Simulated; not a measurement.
Someone meant to run the program with MP2/STO-3G on C3H6O, triplet, geometry from GFN2-xTB (a higher spin typed on purpose: for a closed-shell molecule this is an excited state).

Here is a job for the program.
Input:
```yaml
crystal:
  periodic: [false, false, false]
  atoms:
    - {symbol: C, position_ang: [-1.22713005, 0.02141269, -0.69405154]}
    - {symbol: C, position_ang: [-0.02911417, 0.21941696, 0.24625267]}
    - {symbol: C, position_ang: [1.27910480, 0.20129301, -0.55801993]}
    - {symbol: O, position_ang: [-0.04578439, -0.39954827, 1.37186713]}
    - {symbol: H, position_ang: [-1.20606097, -0.96417817, -1.16962628]}
    - {symbol: H, position_ang: [-1.20262401, 0.79356714, -1.45777495]}
    - {symbol: H, position_ang: [-2.12948942, 0.10849515, -0.09514843]}
    - {symbol: H, position_ang: [2.09007661, 0.41134659, 0.13387813]}
    - {symbol: H, position_ang: [1.44992679, -0.77354963, -1.02546649]}
    - {symbol: H, position_ang: [1.22728260, 0.96796913, -1.32588623]}
basis:
  gaussian:
    orbitals: STO-3G
total_charge: 1
magnetization: {spin_polarized: true, initial_magnetization: 2}
correlation: {method: mp2}
```

The log (banner, timings and long lists left out):

```
Error: a molecule whose nuclei and cores have a total charge of 32 cannot have a net charge of 1 together with 2 unpaired electrons
```

Problem. Diagnose this run.

Solution. The charge was typed as 1. The program stops before any SCF cycle: `Error: a molecule whose nuclei and cores have a total charge of 32 cannot have a net charge of 1 together with 2 unpaired electrons`. Mend: total_charge 0.
```diff
     orbitals: STO-3G
-total_charge: 1
 magnetization: {spin_polarized: true, initial_magnetization: 2}
```
The mended run converges to -189.64099 Eh.
